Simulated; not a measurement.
Program: an electronic-structure code.

Input:

```yaml
crystal:
  periodic: [false, false, false]
  atoms:
    - { symbol: W, position_ang: [-0.332379, 0.332379, 0.154788] }
    - { symbol: F, position_ang: [0.17517, -0.17517, 1.909904] }
    - { symbol: H, position_ang: [1.217181, -0.059011, -0.279429] }
    - { symbol: H, position_ang: [0.420836, 1.622574, -0.67192] }
    - { symbol: H, position_ang: [-1.622574, -0.420836, -0.67192] }
    - { symbol: H, position_ang: [0.059011, -1.217181, -0.279429] }
    - { symbol: H, position_ang: [-0.007679, 0.007679, -1.475638] }
    - { symbol: H, position_ang: [0.090434, -0.090434, 5.013645] }
magnetization:
  spin_polarized: true
  initial_magnetization: 1
basis:
  gaussian: { orbitals: def2-SVP }
hamiltonian:
  xc: pbe
neb:
  order_check: false
  images: 2
  f_tol: 0.05
  max_iterations: 8
  climbing: false
  final_atoms:
    - { symbol: W, position_ang: [-0.16987635, 0.19631413, -0.21823219] }
    - { symbol: F, position_ang: [-0.2886598, -0.30066789, 2.35023708] }
    - { symbol: H, position_ang: [1.34726214, -0.35943624, 0.25432885] }
    - { symbol: H, position_ang: [0.46498118, 1.34147648, 0.92230699] }
    - { symbol: H, position_ang: [-1.56481591, -0.70113082, 0.15337695] }
    - { symbol: H, position_ang: [0.16910642, -1.44387516, -0.10071872] }
    - { symbol: H, position_ang: [-0.18354381, 0.77675003, -1.85068711] }
    - { symbol: H, position_ang: [0.22554614, 0.49056947, 2.18938916] }
  initial_path: idpp
  optimiser: quickmin
```

Command:

```bash
$ dft run input.yaml --threads 2 --pin off --max-ram 3072MiB --backend cpu --events-out ev --progress --plain --runs-dir out
```

Q: What happens when this is run?

A: The input was rejected before any iteration.

```
Error: YAML parse error: error: line 35 column 14: unknown variant `quickmin`, expected one of quadratic_models, fire, lbfgs
  --> <input>:35:14
   |
33 |     - { symbol: H, position_ang: [0.22554614, 0.49056947, 2.18938916] }
34 |   initial_path: idpp
35 |   optimiser: quickmin
   |              ^ unknown variant `quickmin`, expected one of quadratic_models, fire, lbfgs
```

The PBE/def2-SVP path search behind this (8 atoms in its input) lasted 0.02 s of wall time on 2 threads of Arm Neoverse V1. The host was shared, and the program was a development build.
